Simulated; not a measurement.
System: trihydroxysilane, sum formula H$_{4}$SiO$_{3}$ (charge 0, singlet). SMILES: O[SiH](O)O
Geometry from a B3LYP-D3(BJ)/def2-TZVP optimisation:
```
Si
O 1 1.6348
H 2 0.9613 1 118.22
O 1 1.6377 2 109.18 3 45.11
H 4 0.9606 1 117.30 2 -147.25
O 1 1.6461 2 114.28 3 -72.19
H 6 0.9602 1 118.55 2 -64.93
H 1 1.4697 2 104.43 3 166.63
```
Charge 0, spin multiplicity 1.

Cost against accuracy for the electronic atomisation energy, in kcal/mol, with the program. The level to compare with is CCSD(T)/CBS(cc-pV(T+d)Z,cc-pV(Q+d)Z), which has limits of its own. With the core correlation from cc-pwCVTZ added it gives 759.3 kcal/mol. Correlated levels leave the core frozen unless marked. Open shells are spin-unrestricted. No spin-orbit coupling. Non-relativistic. Basis-set limits of correlation are two-point, X^-3; Hartree-Fock from the larger set. [CCSD(T)-MP2]/basis is that difference in the basis named. Relative costs come from core seconds of the molecule's runs on one kind of shared machine; take them as rough. The def2-TZVPD runs include forces, double hybrids apart; the rest are energies alone. Times hold the program's checks for lower states and leave out the atoms.

```
level                                                                      cost over PBE
-------------------------------------------------------------------------  -------------
CCSD(T)/6-31G                                                                       0.3×
RI-MP2/cc-pV(T+d)Z                                                                  0.4×
PBE/def2-TZVPD                                                                        1×
RI-MP2/cc-pV(Q+d)Z                                                                    1×
PBE0-D4/def2-TZVPD + dftd4                                                            1×
r2SCAN-D4/def2-TZVPD + dftd4                                                          2×
HSE06-D4/def2-TZVPD + dftd4                                                           2×
CAM-B3LYP/def2-TZVPD                                                                  2×
B2GP-PLYP-D4/def2-TZVPD + dftd4                                                       2×
B2PLYP/def2-TZVPD                                                                     2×
CCSD(T)/aug-cc-pV(D+d)Z                                                               7×
RI-MP2/CBS(aug-cc-pV(T+d)Z,aug-cc-pV(Q+d)Z)+[CCSD(T)-MP2]/aug-cc-pV(D+d)Z            10×
CCSD(T)/cc-pwCVTZ                                                                    50×
```

Question: Which is the cheapest level whose absolute difference stays within 2 kcal/mol?

Answer: RI-MP2/CBS(aug-cc-pV(T+d)Z,aug-cc-pV(Q+d)Z)+[CCSD(T)-MP2]/aug-cc-pV(D+d)Z at 10× PBE's cost, difference -1.2 kcal/mol. All differences: CCSD(T)/6-31G -206.4, RI-MP2/cc-pV(T+d)Z -6.0, PBE/def2-TZVPD -7.4, RI-MP2/cc-pV(Q+d)Z 11.0, PBE0-D4/def2-TZVPD + dftd4 -22.9, r2SCAN-D4/def2-TZVPD + dftd4 -10.5, HSE06-D4/def2-TZVPD + dftd4 -22.3, CAM-B3LYP/def2-TZVPD -9.9, B2GP-PLYP-D4/def2-TZVPD + dftd4 -19.6, B2PLYP/def2-TZVPD -19.6, CCSD(T)/aug-cc-pV(D+d)Z -64.6, RI-MP2/CBS(aug-cc-pV(T+d)Z,aug-cc-pV(Q+d)Z)+[CCSD(T)-MP2]/aug-cc-pV(D+d)Z -1.2, CCSD(T)/cc-pwCVTZ -25.3.
